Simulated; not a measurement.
Results at the PBE0-D4/def2-TZVP geometry: HOMO energy (B3LYP/def2-TZVPP) -6.49 eV; size of the dipole moment (ωB97M-V/def2-TZVPP) 1.25 D; HOMO–LUMO gap (ωB97M-V/def2-TZVPP) 11.47 eV.

Each molecule was computed in one conformer, which needn't be the lowest.

(1) Which molecule gave them?
A. `COCC#N`
B. `CCCCS(C)(=O)=O`
C. `CCC#N`
D. `NC1CCCCC1`

Results:

(1) D. The others give `CCC#N`: -9.08, 4.10, 13.72; `COCC#N`: -8.24, 3.23, 13.02; `CCCCS(C)(=O)=O`: -7.98, 4.13, 12.60.

B3LYP here is the variant with VWN-RPA as its local correlation; programs differ in this.

Wall times of runs on species here: PBE0-D4/def2-TZVP vibrational analysis (2 runs), 55 s to 5.5 min each. They ran on 2 to 4 threads of Arm Neoverse V1 (where recorded). Some shared hosts; development build.
